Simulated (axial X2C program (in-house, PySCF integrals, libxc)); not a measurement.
**FeAt: properties at the nuclei**

Computed with an in-house all-electron X2C program for linear molecules (integrals from PySCF): two-component X2C with atomic mean-field Coulomb and Gaunt terms, Gaussian nuclei, basis At dyall-cv3z, Fe dyall-cv3z with contracted cores.

R = 2.651 Å (near the PBE0 minimum at charge 0 of the determinant lowest at the starting distance; the state shown can have its own minimum elsewhere).

Determinant lowest in the PBE0 search, Ω = 9/2 (⟨Sz⟩ = 2.46, ⟨Lz⟩ = 2.04 at PBE0), spin on the atoms At 0.09, Fe 2.37:

| level | Eeff magnitude (GV/cm) | Ws magnitude At (kHz) | A∥/gI At (MHz) | qzz At (a.u.) | A∥/gI Fe (MHz) | qzz Fe (a.u.) | μ (D) |
| --- | --- | --- | --- | --- | --- | --- | --- |
| PBE0 | 23.9 | 6.98 | 77.9 | 6.61 | 539 | 1.09 | 1.90 |
| HF | 15.9 | 4.4 | 41.9 | 6.27 | 468 | 0.91 | 2.73 |
| BHandHLYP | 22.3 | 6.36 | 67 | 7.31 | 519 | 1.18 | 2.35 |
| PBE | 24.5 | 7.31 | 122 | 6.04 | 516 | 0.99 | 1.23 |
| BP86 | 24.4 | 7.25 | 126 | 6.17 | 519 | 1.00 | 1.29 |

Eeff is the effective electric field on the electron electric dipole moment in this Ω state and Ws the scalar–pseudoscalar constant of the nucleus named (defined with the proton number Z and per Ω); A∥ (defined per Ω) follows by multiplying with gI = μI/(I μN); qzz is the electric field gradient, eQq0 = 234.96 MHz × Q/barn × qzz; μ is positive if the Fe end (last atom) is positive. The operators were transformed with the bare-nucleus X2C matrices; with these basis sets, hyperfine constants and field gradients can be off by tens of per cent, and where levels differ in sign neither size nor sign is settled.

With gI(57Fe) = 0.1809 (g factors from the IAEA table of nuclear moments by Stone), turn the PBE0 values of the first state into constants in MHz.

A∥(57Fe) = 539 × 0.1809 = 97.5 MHz.

Each state is one determinant with collinear spin, which with several unpaired electrons need not be a pure state. Unrestricted Hartree–Fock can overshoot spin polarisation at the nuclei. With several open shells hyperfine constants can be off by a factor of several. At BP86, PBE a later determinant lies lower. States lie within half an eV, so the first need not be the ground state. Further determinants of the search, some of them spin-mixed, are not shown. Where a field gradient or hyperfine factor spreads by more than a factor of two over the levels, a constant derived from it is not to be relied on.

Cost: the run behind this (2 atoms in its input) took 11 s of wall time on one thread of Arm Neoverse V1. The host was shared with other jobs.
